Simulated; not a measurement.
Species: Ru II. Configuration: [Ar] 3d10 4p6 4d7 5p2 (not the ground configuration).

Method: scalar-relativistic Kohn-Sham, PBEsol, spin-polarised, spherical densities, finite nucleus; open shells are filled with parallel spins first (spin-orbit coupling, left out, can overturn this in heavy ions); Fermi nuclear charge, rms radius 4.4809 fm; computed with a radial shooting solver on a logarithmic mesh with Libxc functionals.

Energy parts (Ry):
| part | energy |
|---|---|
| total | -9044.18061 |
| kinetic | 9351.14912 |
| electron-nucleus | -21754.19990 |
| Hartree | 3619.07448 |
| exchange-correlation | -260.20432 |

Orbitals (lengths in bohr, moments of r in powers of bohr; r(max) is where P^2 peaks):
orbital,occ.,eigenvalue (Ry),r(max),<1/r>
1s up,1,-1613.383,0.02173,45.85
1s down,1,-1613.380,0.02173,45.85
2s up,1,-233.6120,0.1230,10.36
2s down,1,-233.5728,0.1230,10.36
2p up,3,-209.4764,0.09825,10.05
2p down,3,-209.4450,0.09824,10.05
3s up,1,-42.66940,0.3618,3.594
3s down,1,-42.64402,0.3618,3.594
3p up,3,-34.73743,0.3549,3.423
3p down,3,-34.70887,0.3550,3.424
3d up,5,-21.96248,0.3008,3.197
3d down,5,-21.92223,0.3009,3.197
4p up,3,-5.01424,0.9698,1.234
4p down,3,-4.82911,0.9678,1.238
4d up,5,-1.77040,1.146,0.9367
4d down,2,-1.57873,1.143,0.9379
5p up,2,-0.73142,2.842,0.3904
5p down,0,-0.57038,2.892,0.3801

The highest occupied level is 5p up at -9.951 eV. The electron density at the nucleus is 1.12e+05 e/bohr^3 (large components only). The density falls to 0.001 e/bohr^3 at r = 4.64 bohr.

Time and hardware: the run behind this took 0.16 s of wall time on one thread (processor not recorded).
